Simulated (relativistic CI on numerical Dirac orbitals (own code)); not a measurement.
Radial Dirac CI calculation of Pu³⁺: levels, rates and radial parameters.

Command:

```sh
python run_levels.py task.json out
```

Input:

```
atom Pu  Z=94  charge=3  electrons=91
nucleus A=244  rms_radius_fm=5.8948
hamiltonian dirac-coulomb  breit=on  qed=on  c_scale=1
orbitals kli  potential=per-configuration
slater_scale 0.85
correlation p86
mixing on
configurations
  [Rn] 5f5
  [Rn] 5f4 6d
  [Rn] 5f3 6d2
  [Rn] 5f4 7s
  [Rn] 5f4 7p
  [Rn] 5f3 6d 7s
  [Rn] 5f4 5g
  [Xe] 4f14 5d10 5f5 6s2 6p5 6d
  [Rn] 5f3 7s2
  [Rn] 5f4 8s
end
```

Hardware: one thread of Intel Xeon 6975P-C, on a shared host. Rates were computed among at most 60 levels.

Task: How large is the problem, and how long does it take?

Result: 17103 determinants at the lowest M give 17103 levels; 103 SCF iterations in all; about 140 s of CPU and 1.5 GiB at the peak.
